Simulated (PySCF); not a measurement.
Constitutional and geometric isomers with formula CH7BN2. Gas-phase values, no solvent. One relaxed conformer stands for each flexible species; it need not be the lowest. Strings in code marks are SMILES.

All values below come from PBE-D3(BJ)/def2-TZVP // B3LYP-D3(BJ)/def2-TZVP in PySCF 2.14.0. All candidates: neutral, multiplicity 1. Delta-SCF ions had no search for a lower state. Excitations are Tamm–Dancoff values on a coarser integration grid. The basis has no diffuse functions, so Rydberg states are missing or too high.

LUMO: -0.75 eV
vertical ionisation energy (Delta-SCF): 9.34 eV
T1 excitation (TDA): 4.96 eV

Q: Identify which member has these values.
(A) `BC(N)N`
(B) `BNCN`
(C) `NBCN`

A: B, `BNCN`. The others give `BC(N)N`: -2.38 eV, 8.83 eV, 2.96 eV; `NBCN`: -0.41 eV, 8.68 eV, 4.48 eV
